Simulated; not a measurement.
Relaxations of different proposals for one formula. C6H6S, drawn as S1C=CC=CC=C1. Multiplicity 1 throughout.

Start A:

```xyz
13

S      0.0000    -1.9532     0.0000
C      1.3575    -1.2994     0.0000
C      1.6927     0.1695     0.0000
C      0.7533     1.3474     0.0000
C     -0.7533     1.3474     0.0000
C     -1.6927     0.1695     0.0000
C     -1.3575    -1.2994     0.0000
H      2.2036    -1.9742     0.0000
H      2.7481     0.4103     0.0000
H      1.2231     2.3230     0.0000
H     -1.2231     2.3230     0.0000
H     -2.7481     0.4103     0.0000
H     -2.2036    -1.9742     0.0000
```
Charge 0, spin multiplicity 1.

A. flat, all ring bonds of one length
B. flat, all ring bonds of one length, slightly longer
C. force-field geometry of the drawing

**Question.** From which guess does PBE0-D3(BJ)/def2-TZVP, restricted reach the lowest energy?

**Answer.** C (final structure: same bonds; Cs).

```
                                                                                           first stationary point                                                                                                                                                           final structure  point group  ΔE (kcal/mol)
-  --------------------------------------------------------------------------------------------------------------  ------------------------------------------------------------------------------------------------------------------------------------------------------------------------  -----------  -------------
A  first-order saddle (C2v; mode on H; against the end: another conformation, C–C–C–C torsions 0° against 12/47°)  same bonds; against C: C–S 1.63 against 1.76 Å; C–C 1.33/1.46/1.48 against 1.34/1.35/1.44 Å; sorted bond angles differing by up to 16°; C–C–S–C torsions 25° against 61°           C2           35.5
B  first-order saddle (C2v; mode on H; against the end: another conformation, C–C–C–C torsions 0° against 12/47°)  same bonds; against C: C–S 1.63 against 1.76 Å; C–C 1.33/1.46/1.48 against 1.34/1.35/1.44 Å; sorted bond angles differing by up to 16°; C–C–S–C torsions 25° against 61°           C2           35.5
C                                                                                                         minimum                                                                                                                                                                same bonds           Cs            0.0
```

"Same bonds" means the same connectivity only. C is thiepine as drawn. A and B, already at the flat saddle, have the double bonds shifted from the drawing (two short C–C bonds instead of three, and short C–S bonds): another closed-shell π configuration in these restricted runs. Their 35.5 kcal/mol is therefore not the cost of flattening or twisting the drawn molecule.

A symmetric start tends to keep its symmetry and may stop on a saddle point; such points were followed down their imaginary modes. ΔE is the electronic energy of the final structure above the lowest one found. Bonds are judged by distance (1.2 times the sum of covalent radii, 1.32 for bridging hydrogen, 1.5 where pieces are held stiffly; atoms across a flat four-ring of two O, N, S or halogen bridges, and doubly bridged s-block atoms, are not joined). An optimiser finds the nearest stationary point, so a lower structure may exist.
